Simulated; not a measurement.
Results of a calculation; reference values are marked as such.
The carbon ion C2+, configuration 1s1 2s2 2p1 (not the ground configuration).

Level of theory: scalar-relativistic Kohn-Sham, r2SCAN, spin-unpolarised, spherical densities, finite nucleus; meta-GGA in the generalised Kohn-Sham scheme; Fermi nuclear charge, rms radius 2.4702 fm (a radial shooting solver on a logarithmic mesh with Libxc functionals).

Energy parts (eV):
total: -690.936
kinetic: 688.969
electron-nucleus: -1527.657
Hartree: 226.902
exchange-correlation: -79.151

Orbitals (lengths in bohr, moments of r in powers of bohr; <r^-3> diverges for s and p1/2; r(max) is where P^2 peaks):
| orbital | occ. | eigenvalue (eV) | <r^4> | <r> | r(max) | <r^-3> |
|---|---|---|---|---|---|---|
| 1s | 1 | -360.1776 | 0.02027 | 0.2562 | 0.1683 | - |
| 2s | 2 | -46.9211 | 5.740 | 1.240 | 1.024 | - |
| 2p | 1 | -37.6426 | 5.424 | 1.155 | 0.8860 | 4.216 |

The highest occupied level is 2p at -37.643 eV. The electron density at the nucleus is 77.94 e/bohr^3 (large components only).

Timing: the calculation behind this took 0.06 s on one thread (processor not recorded).
